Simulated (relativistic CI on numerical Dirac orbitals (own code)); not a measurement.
**Calculated levels, Pu⁹⁰⁺**

Calculated at this level of theory: Dirac-Coulomb-Breit CI, orbitals from a KLI potential per configuration, QED by a radiative potential, unscaled Slater integrals (own radial code, finite nucleus).

CI space (outside the closed core 1s2): 2s², 2s2p, 2p², 2p3s, 2p3p, 2s3s, 2s3p, 2s3d, 2s4s, 2s4p, 2s4d, 2s4f, 2s5s, 2s5p, 3s², 2s5d, 2s5f, 2s5g, 3s3p, 3p². Levels of other configurations are missing.

```tsv
No.	Configuration	Term	J	E (10³ cm⁻¹)	%	Next component (%)
1	2s²	¹S	0	0	99	1 2p² ³P
2	2s2p	³P°	0	2195	100	
3	2s2p	³P°	1	2523	68	32 ¹P°
4	2p²	³P	0	5994	67	32 ¹S
5	2s2p	³P°	2	39192	100	
6	2s2p	¹P°	1	40214	68	32 ³P°
7	2p²	³P	1	42468	100	
8	2p²	¹D	2	42596	66	34 ³P
9	2p²	³P	2	79661	66	34 ¹D
10	2p²	¹S	0	80429	67	33 ³P
11	2s3s	³S	1	158068	100	
12	2s3s	¹S	0	158503	99	
13	2s3p	³P°	1	159027	66	33 ¹P°
14	2s3p	³P°	0	159052	100	
15	2p3s	³P°	0	160703	100	
16	2p3s	³P°	1	160729	66	33 ¹P°
17	2p3p	³D	1	161255	74	22 ¹P
18	2p3p	³P	0	161957	67	33 ¹S
19	2s3p	³P°	2	170026	100	
20	2s3p	¹P°	1	170106	67	33 ³P°
21	2s3d	³D	1	170365	100	
22	2s3d	³D	2	170404	64	36 ¹D
23	2p3p	³D	2	172508	49	32 ¹D
24	2p3p	³P	1	172537	49	30 ³S
25	2s3d	³D	3	173037	100	
26	2s3d	¹D	2	173236	61	35 ³D
27	2p3s	³P°	2	198092	100	
28	2p3s	¹P°	1	198201	67	33 ³P°
29	2p3p	³D	2	198924	49	33 ¹D
30	2p3p	³P	1	198926	51	29 ³S
```

Energies count from the lowest computed level; ° marks odd parity.

The mean weight of the leading LS term, summed over parents, in these 30 levels is 78 %, and that of the leading jj configuration (from the same eigenvectors) 100 %, so the LS labels are nominal.

At this charge energies of transitions that change n are usually good to better than 1 %, and those within a shell (Δn = 0) to a few per cent.

LS names give the leading component of a level, which can be under half, so a name can repeat, a term be missing and a line seem to break the LS rules.

The calculation behind this needed 1.8 s of wall time on one thread (processor not recorded).
